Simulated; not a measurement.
A set of 12 reactions (ligand exchange), with CCSD(T)/CBS values in kJ/mol:

| reaction | ΔE |
| --- | --- |
| `NCSP` + `O[SiH2]F` → `F[SiH2]OP` + `NCS` | 42.4 |
| `[GeH3][CH]=[Se]` + `NB(O)Cl` → `NB(Cl)[O][GeH3]` + `C=[Se]` | -25.5 |
| `N[Si@H](Cl)O[Si@@H](N)O` + CH₃OH → `CO[SiH](N)Cl` + `N[SiH](O)O` | 19.4 |
| `[NH2][AlH][CH2][GeH3]` + `[SiH3]N[SiH3]` → `[NH2][AlH][N]([SiH3])[SiH3]` + `[CH3][GeH3]` | -95.1 |
| `[SiH3][CH2][AlH][SiH3]` + `O[SiH3]` → `[SiH3][O][AlH][SiH3]` + `C[SiH3]` | -156.6 |
| `C[SiH2][SiH2]S` + `BN` → `BN[SiH2]C` + `[SiH3]S` | -41.5 |
| `NCS[SiH3]` + `CO[SiH](O)O` → `CO[SiH](O)O[SiH3]` + `NCS` | -48.8 |
| `F[SiH]1CO1` + HBr → `Br[SiH]1CO1` + H–F | 40.8 |
| `Cl[SiH2][NH][GeH3]` + `BN[SiH2][SiH3]` → `BN([SiH2][SiH3])[SiH2]Cl` + `[NH2][GeH3]` | 20.0 |
| `[CH3][SnH]([SiH3])[Cl]` + `[OH][Cd][Cl]` → `[SiH3][O][Cd][Cl]` + `[CH3][SnH2][Cl]` | -72.2 |
| `[NH2][Al]([OH])[F]` + NH₃ → `[NH2][Al]([NH2])[F]` + H₂O | 43.2 |
| `C[BH][GeH2][SiH3]` + `O[SiH2]F` → `CBO[SiH2]F` + `[SiH3][GeH3]` | -138.0 |

Program: an electronic-structure code. Geometries: PBE0-D4/def2-TZVP. ΔE: electronic, gas phase. CCSD(T)/CBS is the MP2 limit (def2-TZVPP, def2-QZVPP) plus CCSD(T) − MP2 in def2-TZVPP, frozen cores. This one scheme is used for every species. DFT in def2-TZVPP. B3LYP here is the variant with VWN-RPA as its local correlation; programs differ in this. Elements past krypton have def2 core potentials. For Br, Cd, Ge, Se, Sn outer-core shells are correlated without core-valence functions, which leaves a few kJ/mol of doubt a bond. Scalar relativity is left out up to krypton. One conformer a species, not always the lowest.

Problem. Give the mean, mean absolute and largest difference (level minus CCSD(T)/CBS, kJ/mol) for: r2SCAN-D4, PBE0-D4, B3LYP-D4, ωB97X-V, B2PLYP, PBE, r2SCAN, PBE0, HF/def2-TZVPP, MP2/def2-TZVPP, HF/def2-QZVPP, SCS-MP2/def2-QZVPP, HF/CBS(def2), CCSD/CBS(def2). (Estimate.)

Solution. The program gave:
```
             level   mean  mean absolute  largest
         r2SCAN-D4    2.6            3.7      9.9
           PBE0-D4    5.2            6.2     16.7
          B3LYP-D4   -0.5            3.4      7.4
           ωB97X-V   -0.8            3.2      7.6
            B2PLYP   -1.6            5.1     10.1
               PBE    8.7           10.2     20.8
            r2SCAN    2.7            4.0      9.4
              PBE0    5.4            6.3     14.3
     HF/def2-TZVPP  -10.7           17.3    -37.2
    MP2/def2-TZVPP   -1.7            3.1     -9.0
     HF/def2-QZVPP  -11.6           18.7    -38.0
SCS-MP2/def2-QZVPP   -3.7            5.0    -11.6
      HF/CBS(def2)  -11.8           18.9    -38.1
    CCSD/CBS(def2)   -1.3            2.5     -5.3
```

The largest T1 diagnostic in the set is 0.015, for `[OH][Cd][Cl]` (customary mark 0.02).

CCSD(T)/CBS is a level of theory with its own doubt, and the functionals carry their triple-zeta basis error, so these figures describe this set and don't rank the functionals.

Wall times of runs on species here (2 to 15 atoms): PBE0-D4/def2-TZVPP single point (46 runs), 0.15 to 6.5 s each on 2 to 4 threads, plus one NVIDIA H100 GPU for 3 of the runs; r2SCAN-D4/def2-TZVPP single point (46 runs), 0.45 to 9.5 s each on 2 to 4 threads, plus one NVIDIA H100 GPU for 3 of the runs; wB97X-V/def2-TZVPP single point (46 runs), 0.4 to 16 s each on 2 to 4 threads, plus one NVIDIA H100 GPU for 3 of the runs; CCSD(T)/def2-QZVPP single point (11 runs), 0.75 to 87 s each on 2 to 4 threads, plus one NVIDIA H100 GPU for 4 of the runs; CCSD(T)/def2-TZVPP single point (46 runs), 0.25 s to 19 min each on 2 to 4 threads, plus one NVIDIA H100 GPU for 7 of the runs; PBE0-D4/def2-TZVP vibrational analysis (37 runs), 0.8 s to 3.8 min each on 2 to 4 threads. They ran on various AMD EPYC, Arm Neoverse and Intel Xeon processors (where recorded). Some hosts and some GPUs were shared with other jobs. The program was a development build.
